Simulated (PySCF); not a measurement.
Protons, H atoms and electrons added to or taken from c1ccncc1. Gas-phase values, no solvent. One relaxed conformer stands for each flexible species; it need not be the lowest. Strings in code marks are SMILES.

The vertical electron affinity (Delta-SCF) from two functionals at the same geometries (PBE0-D4/def2-TZVP), both in PySCF: PBE-D3(BJ)/def2-TZVP and B3LYP-D3(BJ)/def2-TZVP. B3LYP has the VWN-RPA correlation part, as in Gaussian. Delta-SCF ions had no search for a lower state. 

```csv
species,PBE-D3(BJ)/def2-TZVP (eV),B3LYP-D3(BJ)/def2-TZVP (eV)
proton added at C1 (`C1=CN=C[CH+]C1` (not the most basic site)),7.33,7.46
proton added at C2 (`C1=CN=CC[CH+]1` (not the most basic site)),6.96,7.01
proton added at C3 (`C1=CC[N+]C=C1` (not the most basic site)),7.14,7.25
proton added at N4 (`c1[nH+]cccc1`),4.94,4.98
```

Over these rows, drawn at random from the members with no instability flagged (it was tested for open shells, ions and some series alone), PBE minus B3LYP-D3(BJ): mean -0.08 eV, from -0.14 eV to -0.04 eV.
